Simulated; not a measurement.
Values are calculated unless marked as measured or tabulated.
Species: Fr4+. Configuration: [Hg] 6p3. Level of theory: Dirac Kohn-Sham, Slater X-alpha with alpha = 0.589, spin-unpolarised, spherical densities, point nucleus; open shells fill j = l - 1/2 first (a radial shooting solver on a logarithmic mesh with Libxc functionals).

Radial electron density D(r) = 4 pi r^2 rho(r):

```
   r/bohr * D(r) (the largest magnitude, 165, reaches the edge; | marks zero)
0.0009004 |    *
  0.00104 |     *
 0.001211 |      *
 0.001398 |        *
 0.001628 |          *
  0.00188 |            *
 0.002188 |               *
 0.002548 |                  *
 0.002942 |                     *
 0.003425 |                        *
 0.003956 |                            *
 0.004605 |                               *
 0.005318 |                                   *
 0.006191 |                                      *
  0.00715 |                                        *
 0.008324 |                                          *
  0.00969 |                                           *
  0.01119 |                                          *
  0.01303 |                                         *
  0.01505 |                                       *
  0.01752 |                                      *
  0.02023 |                                      *
  0.02355 |                                       *
   0.0272 |                                          *
  0.03166 |                                               *
  0.03686 |                                                   *
  0.04257 |                                                      *
  0.04956 |                                                      *
  0.05723 |                                                   *
  0.06663 |                                              *
  0.07695 |                                           *
  0.08958 |                                            *
   0.1035 |                                                *
   0.1204 |                                                    *
   0.1402 |                                                   *
   0.1619 |                                            *
   0.1885 |                                   *
   0.2177 |                               *
   0.2534 |                                *
   0.2927 |                                   *
   0.3407 |                                   *
   0.3935 |                              *
   0.4581 |                      *
   0.5333 |               *
   0.6159 |           *
    0.717 |          *
   0.8281 |         *
    0.964 |       *
    1.113 |     *
    1.296 |   *
    1.497 |  *
    1.743 | *
    2.029 |*
    2.343 |*
    2.727 *
     3.15 *
    3.667 *
    4.235 *
     4.93 *
    5.694 *
```

D(r) has 4 maxima, at r = 0.00977, 0.0457, 0.126, 0.320 bohr, and minima at 0.0196, 0.0807, 0.228 bohr, inside which lie 2.05, 10.96, 30.13 electrons.

The run behind this took 0.19 s of wall time on one thread (processor not recorded).
